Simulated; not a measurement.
The numbers below are computed, except where a source is named.
Species: Es LXXVIII. Configuration: [Ar] 3d4.

Level of theory: scalar-relativistic Kohn-Sham, PBE, spin-polarised, spherical densities, finite nucleus; open shells are filled with parallel spins first (spin-orbit coupling, left out, can overturn this in heavy ions); Fermi nuclear charge, rms radius 5.85 fm (estimated from 0.836 A^(1/3) + 0.57 fm) (a radial shooting solver on a logarithmic mesh with Libxc functionals).

Energy parts (eV):
total: -731068.98
kinetic: 923248.39
electron-nucleus: -1723056.95
Hartree: 76851.85
exchange-correlation: -8112.27

Orbitals (lengths in bohr, moments of r in powers of bohr; <r^-3> diverges for s and p1/2):
orbital  occ.  eigenvalue (eV)       <r^4>  <1/r>  <r^-3>      <r^2>
1s up       1        -145401.6   1.311e-07  140.8       -  0.0002113
1s down     1        -145401.3   1.311e-07  140.8       -  0.0002113
2s up       1        -33023.76  0.00001686  33.42       -   0.003094
2s down     1        -32997.49  0.00001682  33.44       -   0.003090
2p up       3        -27886.64  0.00001645  26.69   66060   0.002874
2p down     3        -27863.17  0.00001640  26.71   66190   0.002868
3s up       1        -12588.55   0.0005079  12.78       -    0.01849
3s down     1        -12552.76   0.0005103  12.76       -    0.01853
3p up       3        -11140.53   0.0006043  10.92   18430    0.01987
3p down     3        -11106.52   0.0006079  10.90   18330    0.01993
3d up       4        -10168.98   0.0004301  10.04    1944    0.01606
3d down     0        -10126.08   0.0004341  10.02    1939    0.01613

The highest occupied level is 3d up at -10169.0 eV. For comparison, the ionisation energy in NIST's Atomic Spectra Database is 10400 eV (theoretical). In exact Kohn-Sham theory the highest level is minus the ionisation energy, but local and semilocal functionals leave it too shallow, through self-interaction and a potential that decays too fast; potentials with the right tail come closer.

The calculation behind this took 0.13 s of wall time on one thread (processor not recorded).
